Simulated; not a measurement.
Calculated with an electronic-structure code (gas phase, PBE0-D4/def2-TZVP geometries, no zero-point term in ΔE). CCSD(T)/CBS adds triple-zeta CCSD(T) − MP2 to the extrapolated MP2 energy (def2 sets, frozen cores). This one scheme is used for every species. Functionals use def2-TZVPP. HSE06 is defined as in plane-wave codes. For Ga outer-core shells are correlated without core-valence functions, which leaves a few kJ/mol of doubt a bond. Scalar relativity is left out up to krypton. One conformer a species, not always the lowest.

Consider the formal exchange of groups at a Zn–C bond: `[CH3][ZnH]` + `CO[CH2][GaH2]` → `CO[CH2][GaH][ZnH]` + CH₄.

(1) Is it downhill or uphill in electronic energy at CCSD(T)/CBS, and by how much? (An estimate is asked.)

(2) What do these levels give: B97M-V, r2SCAN0-D4, HSE06-D4, ωB97X-V, ωB97M-V, r2SCAN0, HSE06, BHLYP, CAM-B3LYP, CCSD(T)/def2-SVP, SCS-MP2/def2-QZVPP, MP2/CBS(def2)? (Best estimate.)

Largest T1 diagnostic among the species: 0.014.

Answers

(1) The program gave: Downhill: ΔE = -0.70 eV.

(2) Computed: B97M-V -0.67, r2SCAN0-D4 -0.72, HSE06-D4 -0.76, ωB97X-V -0.64, ωB97M-V -0.67, r2SCAN0 -0.71, HSE06 -0.73, BHLYP -0.71, CAM-B3LYP -0.63, CCSD(T)/def2-SVP -0.73, SCS-MP2/def2-QZVPP -0.61, MP2/CBS(def2) -0.64 eV.

The D4 term adds −0.04 eV with B3LYP and −0.03 eV with PBE0; it sums over pairs of atoms, weighted by their polarisabilities, and B3LYP, whose exchange is more repulsive, gets the larger term. In def2-TZVPP, CCSD(T) changes the Hartree–Fock value by +0.04 eV (the triples alone add −0.00 eV) and MP2 changes it by +0.11 eV. Leaving LDA and LC-ωPBE aside and taking each functional with its dispersion term where it has one, the values, not all of them listed here, spread over 0.14 eV, from BLYP-D4 to ωB97X-V. LDA lies +0.04 eV from PBE without D4.

B3LYP here is the variant with VWN-RPA as its local correlation; programs differ in this.

Wall times of runs on species here (5 to 12 atoms): PBE0-D4/def2-TZVPP single point (4 runs), 0.25 to 2.9 s each on 2 to 4 threads, plus one NVIDIA H100 GPU for one of the runs; wB97X-V/def2-TZVPP single point (4 runs), 0.75 to 8 s each on 2 to 4 threads, plus one NVIDIA H100 GPU for one of the runs; CCSD(T)/def2-QZVPP single point, 4.8 s on 2 threads; CCSD(T)/def2-TZVPP single point (2 runs), 0.55 s to 2.7 min each on 2 to 4 threads. They ran on various AMD EPYC and Arm Neoverse processors (where recorded). Some hosts and some GPUs were shared with other jobs. The program was a development build.
